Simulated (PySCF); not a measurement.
Compound: C₃HF₃S.
InChI=1S/C3HF3S/c4-2(1-7)3(5)6/h3H

Theory: MP2 and CCSD/aug-cc-pVDZ in PySCF, restricted Hartree–Fock reference, 11 core orbitals frozen, non-relativistic, gas phase, PBE0-D3(BJ)/def2-SVP geometry.

E(HF) = -810.00321 Eh.

Task: How large is the problem?

Result: 174 basis functions and 62 electrons; 11 orbitals frozen, which leaves o = 20 correlated occupied and v = 143 virtual orbitals. That is o·v = 2860 singles and o·v(o·v + 1)/2 = 4091230 distinct closed-shell doubles amplitudes before symmetry; the costliest CCSD step grows as o²v⁴ = 1.7 × 10^11.

Task: What are the MP2 and CCSD correlation energies?

Result: MP2 -1.1367 Eh and CCSD -1.1640 Eh, which gives totals of -811.13989 and -811.16724 Eh. That is 0.792 eV for each correlated electron at CCSD (3056 kJ/mol in all, 0.144 % of the total energy); MP2 gives 97.7 % of the CCSD value.

Task: What is the T1 diagnostic?

Result: 0.0157, below the customary warning level of 0.02. It is the norm of the spatial-orbital singles amplitudes over the root of the number of correlated electrons, so the norm is 0.099.

Task: How does correlation change the dipole moment?

Result: HF gives 1.38 D and CCSD (unrelaxed density) 1.38 D, a change of 0.00 D; the two vectors are 19° apart.

Connected triples and the basis-set limit are missing.

Conformer computed: `[F:1][C:2](=[C:3]=[S:4])[CH:5]([F:6])[F:7]`: F1–C2–C5–F6 174°.

One conformer stands for the species.

Cost: the PySCF run behind this (8 atoms in its input) took 15 min of wall time on one thread (processor not recorded).
